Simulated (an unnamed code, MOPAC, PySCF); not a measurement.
System: C3H6O2, charge 0, multiplicity 1. SMILES: CCC(=O)O
Geometry: optimised at B3LYP-D3(BJ)/def2-TZVP (unnamed code).

Unscaled harmonic wavenumbers (cm⁻¹) in rising order, each level at the stationary point that it reaches from this structure (no distance between atoms moves by over 0.3 Å); the order of modes can differ between levels, and a negative number is imaginary. B3LYP-D3(BJ)/def2-TZVP (PySCF, at the structure above): 53, 210, 254, 468, 520, 615, 655, 817, 818, 1015, 1084, 1114, 1162, 1287, 1306, 1406, 1424, 1462, 1496, 1503, 1814, 3041, 3050, 3066, 3114, 3119, 3728.

PM3 (MOPAC): 24, 166, 259, 407, 498, 524, 560, 838, 875, 1039, 1048, 1129, 1132, 1229, 1282, 1365, 1399, 1406, 1408, 1458, 1979, 2953, 3031, 3085, 3087, 3184, 3853. Zero-point energy 56.1 against 56.6 kcal/mol; where all levels lie over 400 cm⁻¹, the wavenumbers are on average 0.978 times those of B3LYP-D3(BJ)/def2-TZVP.

PM7 (MOPAC): 6, 132, 234, 429, 482, 561, 562, 874, 922, 1096, 1098, 1127, 1165, 1181, 1274, 1288, 1291, 1294, 1359, 1402, 1883, 2646, 2675, 2677, 2739, 2781, 2790. Zero-point energy 51.4 against 56.6 kcal/mol; where all levels lie over 400 cm⁻¹, the wavenumbers are on average 0.939 times those of B3LYP-D3(BJ)/def2-TZVP.

HF/3-21G (unnamed code): 72, 216, 271, 497, 560, 662, 683, 859, 904, 1062, 1180, 1243, 1244, 1422, 1442, 1526, 1589, 1624, 1668, 1669, 1962, 3219, 3229, 3257, 3280, 3290, 3870. Zero-point energy 60.8 against 56.6 kcal/mol; where all levels lie over 400 cm⁻¹, the wavenumbers are on average 1.079 times those of B3LYP-D3(BJ)/def2-TZVP.
